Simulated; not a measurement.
Reactions of CH$_{8}$Si$_{2}$Te (`[SiH3]C[SiH2][TeH]`).

Calculated with an electronic-structure code (gas phase, PBE0-D4/def2-TZVP geometries, no zero-point term in ΔE). CBS: MP2 limit from def2 TZ/QZ plus the TZ coupled-cluster correction, frozen cores. Double bonds are as drawn, so ΔE can hold a change between cis and trans. DFT in def2-TZVPP. def2 core potentials past Kr. For Br, Ge, In, Se, Te outer-core shells are correlated without core-valence functions, which leaves a few kJ/mol of doubt a bond. Scalar relativity is left out up to krypton. One conformer a species, not always the lowest.

| reaction | CCSD(T)/CBS(def2) (eV) |
| --- | --- |
| `[SiH3]C[SiH2][TeH]` + `C/C=N/CF` → `C/C=N\C[TeH]` + `F[SiH2]C[SiH3]` | -1.09 |
| `[SiH3]C[SiH2][TeH]` + `BrC1O[SiH2]1` → `[SiH3]C[SiH2]Br` + `[TeH]C1O[SiH2]1` | -0.59 |
| `[SiH3]C[SiH2][TeH]` + `ClC1=CC1Cl` → `[SiH3]C1=CC1Cl` + `ClC[SiH2][TeH]` | -0.12 |
| `[SiH3]C[SiH2][TeH]` + `[CH3][In]([NH2])[CH2]F` → `[CH3][In]([NH2])[SiH2][TeH]` + `FCC[SiH3]` | -0.39 |
| `[SiH3]C[SiH2][TeH]` + `[SiH3][SeH]` → `[SiH3]C[SiH2][SeH]` + `[SiH3][TeH]` | 0.00 |
| `[SiH3]C[SiH2][TeH]` + `O[SiH2][SeH]` → `O[SiH2][Se][SiH3]` + `C[SiH2][TeH]` | ? |
| `[SiH3]C[SiH2][TeH]` + `[CH3][GeH]([OH])[Cl]` → `[SiH3]C[SiH2]Cl` + `[CH3][GeH]([OH])[TeH]` | ? |
| `[SiH3]C[SiH2][TeH]` + `[BH2][GeH2][OH]` → `B[SiH2]C[SiH3]` + `[OH][GeH2][TeH]` | 0.09 |
| `[SiH3]C[SiH2][TeH]` + `N[PH][AlH2]` → `[AlH2][SiH2]C[SiH3]` + `NP[TeH]` | ? |
| `[SiH3]C[SiH2][TeH]` + `C=C(C)[SeH]` → `C=C([SiH3])[SeH]` + `CC[SiH2][TeH]` | 0.22 |

(1) Fill in the missing values. (Estimate.)

Largest T1 diagnostic: 0.014, for `[TeH]C1O[SiH2]1`.

Answers

(1) The calculation gave: `[SiH3]C[SiH2][TeH]` + `O[SiH2][SeH]` → `O[SiH2][Se][SiH3]` + `C[SiH2][TeH]`: -0.66 eV; `[SiH3]C[SiH2][TeH]` + `[CH3][GeH]([OH])[Cl]` → `[SiH3]C[SiH2]Cl` + `[CH3][GeH]([OH])[TeH]`: -0.25 eV; `[SiH3]C[SiH2][TeH]` + `N[PH][AlH2]` → `[AlH2][SiH2]C[SiH3]` + `NP[TeH]`: +0.42 eV.

Wall-clock times of runs on species here (6 to 13 atoms): PBE0-D4/def2-TZVPP single point (31 runs), 1.1 to 21 s each on 2 to 4 threads, plus one NVIDIA H100 GPU for one of the runs; PBE0-D4/def2-TZVP vibrational analysis (16 runs), 33 s to 3.5 min each on 2 to 4 threads, plus one NVIDIA H100 GPU for one of the runs. They ran on various AMD EPYC, Arm Neoverse and Intel Xeon processors (where recorded). Some hosts and some GPUs were shared with other jobs. The program was a development build.
